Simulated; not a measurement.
Consider the ligand exchange at a Zn–Cl bond: `[Cl][Zn][Cl]` + HBr → `[Cl][Zn][Br]` + HCl.

Program: an electronic-structure code. Geometries: PBE0-D4/def2-TZVP. ΔE: electronic, gas phase. CCSD(T)/CBS adds triple-zeta CCSD(T) − MP2 to the extrapolated MP2 energy (def2 sets, frozen cores). This one scheme is used for every species. For Br outer-core shells are correlated without core-valence functions, which leaves a few kJ/mol of doubt a bond. Scalar relativity is left out up to krypton.

```
       species  SCS-MP2/def2-TZVPP energy (Eh)
`[Cl][Zn][Cl]`                     -2697.75469
           HBr                     -2573.27456
`[Cl][Zn][Br]`                     -4810.73322
           HCl                      -460.30218
```

Task: Work out ΔE.

Result: ΔE = (-4810.73322) + (-460.30218) − (-2697.75469) − (-2573.27456) = -0.00615 Eh = -16.1 kJ/mol. CCSD(T)/CBS gives -18.0 kJ/mol.

Largest T1 diagnostic among the species: 0.013.

From BLYP to BHLYP (50 % exact exchange), in def2-TZVPP and without D4, ΔE moves by −3.7 kJ/mol. At CCSD(T), def2-SVP lies −3.7 kJ/mol from the extrapolated value and def2-TZVPP +1.8 kJ/mol. Leaving LDA and LC-ωPBE aside and taking each functional with its dispersion term where it has one, the values, not all of them listed here, spread over 6.5 kJ/mol, from BHLYP-D4 to B97M-V.

Wall times of runs on species here (2 to 3 atoms): CCSD(T)/def2-SVP single point (2 runs), 0.1 to 0.45 s each on 2 threads; PBE0-D4/def2-TZVP vibrational analysis (4 runs), 1.5 to 23 s each on 2 to 4 threads. They ran on AMD EPYC 7R13 or Arm Neoverse V2 (where recorded). Some hosts were shared with other jobs. The program was a development build.
